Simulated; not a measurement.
Reaction (ligand exchange at the Si–N bond): `C[Si](N)(N)Cl` + HCl → `C[Si](N)(Cl)Cl` + NH₃

Gas-phase electronic energies from the program, PBE0-D4/def2-TZVP geometries. CCSD(T)/CBS adds triple-zeta CCSD(T) − MP2 to the extrapolated MP2 energy (def2 sets, frozen cores). This one scheme is used for every species. Functionals use def2-TZVPP. Each species was taken in one conformer, which may not be the lowest.

`C[Si](N)(N)Cl`:

Cartesian coordinates in Å:
```
C -0.203 -0.165 1.576
Si 0.326 0.042 -0.192
N 0.043 -1.236 -1.282
N -0.474 1.409 -0.816
Cl 2.405 0.172 -0.147
H 0.304 -1.022 2.025
H -1.282 -0.330 1.637
H 0.046 0.718 2.170
H 0.703 -1.985 -1.395
H -0.889 -1.488 -1.564
H -0.338 1.672 -1.779
H -0.640 2.214 -0.234
```

HCl:

Cartesian coordinates in Å:
```
Cl -0.432 0.039 -0.470
H 0.432 -0.039 0.470
```

`C[Si](N)(Cl)Cl`:

```xyz
10

C    -0.987    0.483    0.914
Si    0.229    0.271   -0.458
N     0.847   -1.309   -0.508
Cl   -0.634    0.604   -2.286
Cl    1.682    1.722   -0.230
H    -0.511    0.278    1.877
H    -1.825   -0.205    0.783
H    -1.365    1.506    0.933
H     1.303   -1.639   -1.343
H     1.263   -1.710    0.319
```

NH₃:

Cartesian coordinates in Å:
```
N 0.005 0.004 -0.282
H -0.294 -0.895 0.076
H 0.918 0.192 0.113
H -0.630 0.699 0.093
```

```csv
level,ΔE (kJ/mol)
r2SCAN0-D4,-39.7
ωB97M-V,-38.7
```

**Question.** What does CCSD(T)/CBS give? (Estimate.)

**Answer.** Computed: -37.7 kJ/mol. The listed levels differ from it by -2.0, -1.0 kJ/mol.

**Question.** What do rigid-rotor, harmonic-oscillator terms from PBE0-D4/def2-TZVP frequencies (298.15 K, 1 bar) make of the CCSD(T)/CBS value? (An estimate is asked.)

**Answer.** The program gave: ΔZPE = +7.6 kJ/mol, ΔH = -30.0 kJ/mol, ΔS = 7 J/(mol·K), ΔG = -32.1 kJ/mol.

Largest T1 diagnostic among the species: 0.009.

From BLYP to BHLYP (50 % exact exchange), in def2-TZVPP and without D4, ΔE moves by +3.4 kJ/mol. Leaving LDA and LC-ωPBE aside and taking each functional with its dispersion term where it has one, the values, not all of them listed here, spread over 9.1 kJ/mol, from PBE-D4 to CAM-B3LYP-D4. LDA lies +8.9 kJ/mol from PBE without D4.

CCSD(T)/CBS has its own doubt, a few kJ/mol and more with outer-core shells, so smaller differences from it don't rank the levels.

Wall-clock times of runs on species here (2 to 12 atoms): PBE-D4/def2-TZVPP single point (4 runs), 0.25 to 3 s each; CAM-B3LYP-D4/def2-TZVPP single point (4 runs), 0.25 to 4.8 s each; B3LYP-D4/def2-TZVPP single point (4 runs), 0.25 to 6.5 s each; B97M-V/def2-TZVPP single point (4 runs), 0.7 to 12 s each; PBE0-D4/def2-TZVP relaxation (4 runs), 0.65 to 35 s each; CCSD(T)/def2-TZVPP single point (4 runs), 0.25 s to 3.6 min each. They ran on 2 to 4 threads of various AMD EPYC and Arm Neoverse processors (where recorded). Some hosts were shared, so the times are rough. The program was a development build.
